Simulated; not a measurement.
Results of a calculation; reference values are marked as such.
Q: Hs IV, 105 electrons, occupied as [Rn] 5f14 6d4 7s1 (the NIST ground configuration). Level of theory: Dirac Kohn-Sham, PBE, spin-unpolarised, spherical densities, finite nucleus; open shells are shared between the two j in proportion to 2j + 1; Fermi nuclear charge, rms radius 5.97 fm (estimated from 0.836 A^(1/3) + 0.57 fm) (a radial shooting solver on a logarithmic mesh with Libxc functionals). Some entries of the table are withheld. Estimate them.

orbital  occ.  eigenvalue (eV)  r(max) (bohr)  <1/r> (bohr^-1)
1s1/2       2        -173505.0       0.005810            169.8
2s1/2       2        -34654.13        0.03715            44.90
2p1/2       2        -33705.35        0.02481            45.29
2p3/2       4        -24873.41        0.03611            27.52
3s1/2       2              (1)         0.1064            15.89
3p1/2       2        -8746.299        0.09709            15.89
3p3/2       4        -6629.096         0.1191            11.16
3d3/2       4              (2)        0.09031            11.06
3d5/2       6              (3)        0.09579            10.30
4s1/2       2        -2590.483         0.2356            6.783
4p1/2       2        -2369.029         0.2300            6.698
4p3/2       4        -1774.962         0.2706            5.086
4d3/2       4        -1428.895         0.2566            4.917
4d5/2       6        -1329.278         0.2673            4.648
4f5/2       6        -874.0668         0.2199            4.427
4f7/2       8        -845.2276         0.2244            4.326
5s1/2       2        -665.1622         0.4721            3.118
5p1/2       2        -568.5354            (4)            3.013
5p3/2       4        -403.9769            (5)            2.387
5d3/2       4        -262.9888            (6)            2.177
5d5/2       6        -239.2342            (7)            2.066
6s1/2       2        -135.4957         0.9557            1.349
6p1/2       2        -102.8890          1.013            1.234
5f5/2       6         -76.6755         0.6643            1.651
5f7/2       8         -72.1727         0.6779            1.607
6p3/2       4         -71.9109          1.212           0.9702
6d3/2     1.6         -35.4934          1.489           0.7285
7s1/2       1         -33.3484          2.173           0.5386
6d5/2     2.4         -32.9870          1.570           0.6858

A: 
(1) 3s1/2 eigenvalue (eV): -9205.022
(2) 3d3/2 eigenvalue (eV): -5909.272
(3) 3d5/2 eigenvalue (eV): -5530.990
(4) 5p1/2 r(max) (bohr): 0.4779
(5) 5p3/2 r(max) (bohr): 0.5557
(6) 5d3/2 r(max) (bohr): 0.5785
(7) 5d5/2 r(max) (bohr): 0.6013

Time and hardware: the run behind this took 0.38 s of wall time on one thread (processor not recorded).
